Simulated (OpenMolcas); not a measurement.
Pt2+: moving the ligands

Pt2+ with 6 ligands (cyanide (C-bound)) in octahedral coordination (Oh) at 2.18 Å. A charge of +0.667 e stands 2.6 Å behind each ligand. Ligand basis ANO-RCC-VDZP.
```
Pt    0.0000    0.0000    0.0000
C     2.1800    0.0000    0.0000
N     3.3400    0.0000    0.0000
C     0.0000    2.1800    0.0000
N     0.0000    3.3400    0.0000
C    -2.1800    0.0000    0.0000
N    -3.3400    0.0000    0.0000
C     0.0000   -2.1800    0.0000
N     0.0000   -3.3400    0.0000
C     0.0000    0.0000    2.1800
N     0.0000    0.0000    3.3400
C     0.0000    0.0000   -2.1800
N     0.0000    0.0000   -3.3400
```

```json
{
  "Program": "OpenMolcas",
  "Method": "CASSCF",
  "Basis": "ANO-RCC-VTZP [8s7p5d3f1g]",
  "Scalar Hamiltonian": "DKH2, point nucleus",
  "Active space": "8 electrons in 5 orbitals (5d)",
  "State averaging": "2S+1 = 3 even, 10 roots; 2S+1 = 1 even, 15 roots",
  "Spin-orbit coupling": "RASSI with atomic mean-field integrals over the reference wave functions"
}
```

Runs around this geometry, states (labels of O, the rotations of Oh). Energies in cm-1 above the lowest state or level, χT in cm3 K/mol; 10Dq and B are least-squares fits to the states below 45000 cm-1, weighted by degeneracy, with a free offset, and given where the rms deviation is under 5 % of |10Dq| (or 100 cm-1) and under 700 cm-1.

| R (Å) | Ground state | First state of that spin | 10Dq | B (rms of fit) | First gap with spin-orbit (degeneracies) | χT at 300 K | First state of another spin |
| --- | --- | --- | --- | --- | --- | --- | --- |
| 2.1 | 3A2 | 3T2 42584 |  |  | 9670 (3, 2) | 1.199 | 1E 9871 |
| 2.18 | 3A2 | 3T2 34620 | 34175 | 685 (144) | 9949 (3, 2) | 1.275 | 1E 10294 |
| 2.32 | 3A2 | 3T2 24016 | 23864 | 717 (44) | 10105 (3, 2) | 1.450 | 1E 10926 |

Taking the first state of the same spin as R^-n, n = -ln(24016 / 42584) / ln(2.32 / 2.1) = 5.7 between the shortest and longest distance.

Without dynamic correlation the repulsion within the d shell is too large (B by tens of per cent), so at a given field states of lower spin stand too high. Real 4d8 and 5d8 ions are as a rule square planar and diamagnetic. With metal d orbitals alone the field can be off either way by tens of per cent. Ligand-to-metal charge-transfer states are missing. With cyanide B can be far above the real value. With no ligand orbital active B as a rule stays too high, so bands that hang on it stand too high and its fall with covalency is understated. No π* orbital is active, which lowers the field, and the bond length is a model value, so 10Dq can be off either way by tens of per cent, and charge-transfer states below the high d-d states are missing. The least metal-like active orbital is 75 % on the metal (Löwdin) and no ligand orbital is active, so the numbers are rough (holds for R = 2.1). The least metal-like active orbital is 77 % on the metal (Löwdin) and no ligand orbital is active, so the numbers are rough (holds for R = 2.18). The least metal-like active orbital is 82 % on the metal (Löwdin) and no ligand orbital is active, so the numbers are rough (holds for R = 2.32). No measured value stands beside these numbers; the geometry was imposed, not optimised, and the real ion may take another.

Timing: 3 timed runs behind this (inputs of 13 atoms) took 97 s to 1.9 min of wall time each, on one thread of Arm Neoverse V2. Launch command: `OMP_NUM_THREADS=1 MOLCAS_MEM=2457 MOLCAS_PROJECT=a pymolcas a.inp > a.log`. The hosts were shared, so the times are rough.
